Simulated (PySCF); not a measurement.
## `FC=C=C=CC(C)=O`, C₆H₅FO

Geometry:
```tsv
atom	x (Å)	y (Å)	z (Å)
C1	-0.763	-0.166	1.627
C2	-1.355	-1.112	0.615
O3	-2.230	-1.904	0.879
C4	-0.801	-1.019	-0.750
C5	0.150	-0.183	-1.105
C6	1.059	0.611	-1.454
C7	2.008	1.443	-1.810
F8	2.569	2.301	-0.947
H9	-1.239	-0.315	2.592
H10	0.307	-0.343	1.714
H11	-0.907	0.862	1.300
H12	-1.228	-1.697	-1.477
H13	2.425	1.524	-2.804
```

Computed with TDDFT B3LYP/def2-SVPD excited states, vertical, gas phase (PySCF). Geometry: GFN2-xTB.

Task: Give the one- and two-photon strengths of the lowest singlets.

Result: δ for parallel linear polarisation; σ at the peak of a Lorentzian of half width 0.1 eV, single beam; Ω is circular over linear.
| state | E (eV) | f | photon λ (nm) | δ (au) | σ (GM) | Ω | main |
| --- | --- | --- | --- | --- | --- | --- | --- |
| S1 | 3.13 | 0.000 | 791 | <0.1 | 0.00 | – | HOMO→LUMO 0.97 |
| S2 | 4.51 | 0.000 | 550 | <0.1 | 0.00 | – | HOMO−2→LUMO 0.95 |
| S3 | 4.56 | 0.367 | 543 | 163 | 1.24 | 0.60 | HOMO−1→LUMO 0.82, HOMO→LUMO+1 0.13 |
| S4 | 4.91 | 0.001 | 505 | 1.03 | 0.01 | 1.50 | HOMO−1→LUMO+1 0.97 |
| S5 | 5.60 | 0.318 | 443 | 7.1 | 0.08 | 1.48 | HOMO→LUMO+1 0.83, HOMO−1→LUMO 0.10 |

Among these, the strongest one-photon state is S3, the strongest two-photon state S3, with a dipole change of 0.4 D (relaxed, norm of the difference vector).

Time and hardware: the PySCF run behind this (13 atoms in its input) needed 43 s of wall time on one thread of Arm Neoverse V1. The host was shared with other jobs, which can slow a run.
